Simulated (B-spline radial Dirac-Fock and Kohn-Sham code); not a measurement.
**X-ray scattering factor of Pu³²⁺**

System: plutonium as Pu³²⁺, [Kr] 4d10 4f14 5s2.

The computed values come from a radial finite-basis atomic code: relativistic Hartree-Fock (Dirac-Fock) wave functions, averaged over the configuration. f₀ is the Fourier transform of the spherical electron density, S the Waller-Hartree incoherent function, and s = sin θ/λ.

```tsv
s (Å⁻¹)	f₀	S
0	62.000	0.000
0.05	61.904	0.083
0.1	61.619	0.329
0.15	61.148	0.728
0.2	60.499	1.268
0.25	59.681	1.929
0.3	58.706	2.692
0.35	57.588	3.536
0.4	56.341	4.440
0.45	54.983	5.388
0.5	53.530	6.363
0.6	50.409	8.347
0.7	47.110	10.330
0.8	43.757	12.284
0.9	40.454	14.198
1	37.281	16.066
1.1	34.300	17.878
1.2	31.549	19.621
1.4	26.806	22.871
1.6	23.066	25.806
1.8	20.214	28.484
2	18.078	30.972
2.5	14.714	36.526
3	12.578	41.017
3.5	10.738	44.412
4	9.066	46.975
5	6.597	50.659
6	5.296	53.235
```

f₀ starts at the number of electrons, 62, and has fallen to half at s ≈ 1.22 Å⁻¹. The sum of ⟨r²⟩ over the electrons is 5.196 bohr².
